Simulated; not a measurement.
Start from `[SiH3]C1=CS1` and change one atom or group to get `CC1=CS1`.

PBE0-D4/def2-TZVP geometries, multiplicity 1.

```
                                          property  `[SiH3]C1=CS1`
               HOMO energy (B3LYP/def2-TZVPP) / eV           -5.44
    zero-point energy (PBE0-D4/def2-TZVP) / kJ/mol           119.2
               HOMO–LUMO gap (PBE/def2-TZVPP) / eV            2.44
size of the dipole moment (ωB97M-V/def2-TZVPP) / D            2.14
                LUMO energy (PBE0/def2-TZVPP) / eV           -1.12
           HOMO–LUMO gap (ωB97M-V/def2-TZVPP) / eV            8.84
```

Q: What does the change do to each property? (Best estimate.)

A: Computed: 
```tsv
property	`CC1=CS1`	shift
HOMO energy (B3LYP/def2-TZVPP) / eV	-5.10	0.34
zero-point energy (PBE0-D4/def2-TZVP) / kJ/mol	152.1	32.9
HOMO–LUMO gap (PBE/def2-TZVPP) / eV	3.00	0.56
size of the dipole moment (ωB97M-V/def2-TZVPP) / D	2.77	0.63
LUMO energy (PBE0/def2-TZVPP) / eV	-0.12	1.00
HOMO–LUMO gap (ωB97M-V/def2-TZVPP) / eV	9.57	0.73
```

With PBE0 the HOMO rises by 0.35 eV and the LUMO rises by 1.00 eV, so the gap widens by about 0.65 eV. PBE moves the HOMO by 0.38 eV and ωB97M-V by 0.33 eV. Dipoles are sizes alone; their direction can turn.

B3LYP here is the variant with VWN-RPA as its local correlation; programs differ in this.

Positive LUMOs are unbound, so they and the gaps depend on the basis.

Wall-clock times of runs on species here (8 atoms): PBE0-D4/def2-TZVPP single point (2 runs), 2.1 to 3.3 s each; B97M-V/def2-TZVPP single point (2 runs), 8 to 11 s each; PBE0-D4/def2-TZVP relaxation (2 runs), 21 to 32 s each; PBE0-D4/def2-TZVP vibrational analysis (2 runs), 80 s to 2.1 min each. They ran on 2 threads of Arm Neoverse V1 or Arm Neoverse V2. The hosts were shared, and the program was a development build.
